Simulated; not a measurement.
Single points on AuMe3(PF3) (C3H9AuF3P).

```yaml
crystal:
  periodic: [false, false, false]
  atoms:
    - {symbol: Au, position_ang: [-0.056728, 0.092934, 0.002001]}
    - {symbol: C, position_ang: [2.102965, 0.118377, 0.079440]}
    - {symbol: H, position_ang: [2.506700, -0.011270, -0.946198]}
    - {symbol: H, position_ang: [2.533456, -0.671469, 0.728270]}
    - {symbol: H, position_ang: [2.434304, 1.100850, 0.466862]}
    - {symbol: C, position_ang: [-0.024659, 2.162039, -0.125237]}
    - {symbol: H, position_ang: [-1.013467, 2.550833, -0.427579]}
    - {symbol: H, position_ang: [0.756162, 2.458062, -0.850815]}
    - {symbol: H, position_ang: [0.244130, 2.540571, 0.880642]}
    - {symbol: C, position_ang: [-2.193949, 0.183788, -0.093959]}
    - {symbol: H, position_ang: [-2.488058, 0.588323, -1.083629]}
    - {symbol: H, position_ang: [-2.557841, 0.875976, 0.691307]}
    - {symbol: H, position_ang: [-2.680990, -0.800869, 0.045743]}
    - {symbol: P, position_ang: [0.049590, -2.227419, 0.133172]}
    - {symbol: F, position_ang: [-1.262072, -3.146476, 0.196817]}
    - {symbol: F, position_ang: [0.844038, -2.854150, 1.373898]}
    - {symbol: F, position_ang: [0.806428, -2.960089, -1.070745]}
basis:
  gaussian: {orbitals: def2-TZVP, initial_orbitals: start.molden}
magnetization: {spin_polarized: true, initial_magnetization: 0}
hamiltonian: {xc: pbe0, dispersion: d4}
scf: {omitted_lower_state_checks: [starts]}
output: {orbitals: {seedname: orbitals}}
```

The file start.molden holds the orbitals of an earlier run on this structure, at another level or in another basis.

```sh
$ dft run in.yaml --threads 4 --pin off --events-out ev --progress --plain --max-ram 4787MiB
```

Shortened log:

```
Functional definition: PBE0
2097 factors; their error is unknown
mean field evaluation 1: about -24375.9073 eV, gradient 1.6e2 eV
mean field evaluation 2: about -24382.6193 eV, gradient 7.0e0 eV
mean field evaluation 4: about -24382.8922 eV, gradient 3.3e-1 eV
mean field evaluation 8: about -24382.8927 eV, gradient 1.1e-5 eV
mean field -24382.89269741 eV, -896.0547793117 hartree, gradient 1.1e-5 eV, S^2 0.000000; 0 other end points of the search recorded, 0 dependent functions left out
reference -24382.89273431 eV, -896.0547806678 hartree; 44, 44 occupied and 273, 273 virtual orbitals, 2097 factors
Total energy: -24383.29157345 eV, -896.0694377355 hartree
Checks for a lower state left out: starts
```

Run time 40 s (4 threads of Arm Neoverse N1 on a shared host), peak host memory 1.5 GiB.

First input, but with `hamiltonian: {xc: pbe, dispersion: d4}` (abridged; 15 s):

```
Functional definition: PBE
mean field -24383.24985866 eV, -896.0679047453 hartree, gradient 2.1e-5 eV, S^2 0.000000
Total energy: -24383.71473132 eV, -896.0849885004 hartree
Checks for a lower state left out: starts
```

As the first input, with `hamiltonian: {xc: r2scan, dispersion: d4}` (abridged; 33 s):

```
Functional definition: r2SCAN
mean field -24394.41292375 eV, -896.4781398207 hartree, gradient 1.1e-5 eV, S^2 0.000000
Total energy: -24394.53350144 eV, -896.4825709692 hartree
Checks for a lower state left out: starts
```

Geometry: PBE-D4/def2-SVP, that of the neutral singlet.

In the def2 sets Au takes a core potential; there is no spin–orbit coupling.
